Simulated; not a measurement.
Values are calculated unless marked as measured or tabulated.
All-electron atom: Lr100+ in [He] 2s1. Level of theory: non-relativistic Kohn-Sham, LB94 model potential, spin-polarised, spherical densities, point nucleus; open shells are filled with parallel spins first (spin-orbit coupling, left out, can overturn this in heavy ions); relativity is left out, which matters for an element this heavy (a radial shooting solver on a logarithmic mesh with Libxc functionals).

Unscreened Slater integrals over Kohn-Sham orbitals (cm^-1). They are taken over the spin-up orbitals.

F0(2s,2s): 3358300
F0(2s,1s): 4687300
G0(2s,1s): 485520
F0(1s,1s): 1.4077e+07

Run time: the run behind this took 0.05 s of wall time on one thread (processor not recorded).
